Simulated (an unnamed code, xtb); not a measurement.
One start relaxed at several levels (xtb for GFN2-xTB, else the unnamed code in def2-TZVP; the unnamed code runs restricted): ClH5O2Si2 (intended: SMILES O[SiH2]O[SiH2]Cl), torsions set: O1-Si2-O3-Si4 = 180 deg, Si2-O3-Si4-Cl5 = 180 deg, H6-O1-Si2-O3 = -60 deg.

```xyz
10

O     -2.2165    -1.0053     1.1750
Si    -0.5954    -0.6242     0.7534
O     -0.5677     0.3211    -0.6856
Si     1.0887     0.6477    -1.0206
Cl     1.2212     1.7991    -2.7636
H     -2.6555    -0.1277     1.3080
H      0.0713     0.0732     1.8670
H      0.1347    -1.8763     0.5078
H      1.8248    -0.6097    -1.2299
H      1.6943     1.4022     0.0885
```
Charge 0, spin multiplicity 1.

Bonds are judged by distance (1.2 times the sum of covalent radii, 1.32 for bridging hydrogen, 1.5 where pieces are held stiffly; atoms across a flat four-ring of two O, N, S or halogen bridges, and doubly bridged s-block atoms, are not joined).

| level | first stationary point | lowering from it (kcal/mol) | final structure | point group | Cl–Si bonds (Å) | O–Si bonds (Å) | O–H bonds (Å) | lowest mode (cm⁻¹) | rough cost (core-s, shared machine) |
|---|---|---|---|---|---|---|---|---|---|
| GFN2-xTB | minimum | 0.0 | same bonds | C1 | 2.012 | 1.604 to 1.636 | 0.955 | 28 | - |
| PBE | minimum | 0.0 | same bonds | C1 | 2.080 | 1.636 to 1.661 | 0.970 | 23 | 400 |
| PBE0 | minimum | 0.0 | same bonds | C1 | [?] | [?] | [?] | 29 | 600 |

Problem. Estimate the withheld PBE0 entries.

Solution. 
- PBE0, Cl–Si bonds (Å): 2.063
- PBE0, O–Si bonds (Å): 1.618 to 1.642
- PBE0, O–H bonds (Å): 0.959
